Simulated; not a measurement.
All-electron atom: Yb+ in [Xe] 4f14 6s1. Calculated with a radial shooting solver on a logarithmic mesh with Libxc functionals: Dirac Kohn-Sham, PW91, spin-unpolarised, spherical densities, point nucleus.

Unscreened Slater integrals over Kohn-Sham orbitals (eV). Large and small components are both included.

F0(4f7/2,4f7/2): 32.645
F2(4f7/2,4f7/2): 15.000
F4(4f7/2,4f7/2): 9.3199
F6(4f7/2,4f7/2): 6.6806
F0(4f7/2,6s1/2): 9.0392
G3(4f7/2,6s1/2): 0.33600
F0(4f7/2,4f5/2): 33.043
F2(4f7/2,4f5/2): 15.214
F4(4f7/2,4f5/2): 9.4586
G2(4f7/2,4f5/2): 15.170
G4(4f7/2,4f5/2): 9.4323
G6(4f7/2,4f5/2): 6.7630
F0(4f7/2,5p3/2): 19.912
F2(4f7/2,5p3/2): 6.5601
G2(4f7/2,5p3/2): 3.5240
G4(4f7/2,5p3/2): 2.6591
F0(6s1/2,6s1/2): 6.9273
F0(6s1/2,4f5/2): 9.0537
G3(6s1/2,4f5/2): 0.31787
F0(6s1/2,5p3/2): 8.6255
G1(6s1/2,5p3/2): 0.74413
F0(4f5/2,4f5/2): 33.452
F2(4f5/2,4f5/2): 15.438
F4(4f5/2,4f5/2): 9.6037
F0(4f5/2,5p3/2): 20.019
F2(4f5/2,5p3/2): 6.4947
G2(4f5/2,5p3/2): 3.4036
G4(4f5/2,5p3/2): 2.5839
F0(5p3/2,5p3/2): 16.540
F2(5p3/2,5p3/2): 8.8359

Time and hardware: the run behind this took 0.23 s of wall time on one thread (processor not recorded).
